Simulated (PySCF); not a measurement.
Input of a run (PBE0-D3(BJ)/def2-SVP geometry optimisation, gas phase (PySCF 2.14.0)), started from GFN2-xTB:
```
{"job": {"xc": "PBE0", "basis": "def2-SVP", "d3": "d3bj", "grid": 1, "kind": "geom"}, "charge": 0, "multiplicity": 1}
F     -1.073669    -1.442869     0.831559
C     -1.239101    -0.558527    -0.218889
Ge     0.028634     0.959453     0.096235
As     2.296824     0.253205     0.325899
H     -2.288398    -0.260547    -0.219717
H     -1.025132    -1.116717    -1.133827
H     -0.514442     1.680117     1.314434
H     -0.227940     1.945438    -1.032124
H      1.838602    -0.996928     1.011660
H      2.213505    -0.457971    -0.997757
```

Output (energies in Eh, forces in Eh/bohr):
```
step   0  E = -4453.10347937  max force = 0.020198
step   1  E = -4453.10738761  max force = 0.004375
step   2  E = -4453.10776865  max force = 0.002348
step   3  E = -4453.10782022  max force = 0.000713
step   4  E = -4453.10783280  max force = 0.000392
optimisation converged
```

**Question.** Summarise the run.

**Answer.** The energy falls by 11.4 kJ/mol over 5 energy and gradient evaluations, the largest force component goes from 0.0202 to 3.9e-04 Eh/bohr, and the atoms move by 0.057 Å rms after alignment. The bond that changes most is Ge3–As4 (ends: germanium bonded to As, C and 2 H; arsenic bonded to Ge and 2 H), which lengthens by 0.035 Å. Bonds longer at the end by more than 0.005 Å: 7 of 9; shorter: 2. Among the angles that change most is H7–Ge3–H8, from 103.2° to 109.3°. The energy never rose by more than 1e-6 Eh on the way. The first step brought 90 % of the lowering.

**Question.** What are the final bond lengths?

**Answer.** F1–C2 1.377 Å, C2–Ge3 1.976 Å, Ge3–As4 2.422 Å, C2–H5 1.104 Å, C2–H6 1.103 Å, Ge3–H7 1.540 Å, Ge3–H8 1.543 Å, As4–H9 1.526 Å, As4–H10 1.527 Å. Numbering counts from 1 in the input's order; the species is `F[CH2][GeH2][AsH2]`.

The run used 122 basis functions and 31 SCF cycles in all.

No PBE0-D3(BJ)/def2-SVP frequencies stand behind this structure, so it isn't proved a minimum. The numbers are those of one conformer.

Conformer computed: `[F:1][CH2:2][GeH2:3][AsH2:4]`: F1–C2–Ge3–As4 56°, H–As4–Ge3–C2 -35°, H–As4–Ge3–C2 57°.

Time and hardware: the PBE0-D3(BJ)/def2-SVP geometry optimisation behind this (10 atoms in its input) took 34 s on one thread (processor not recorded).
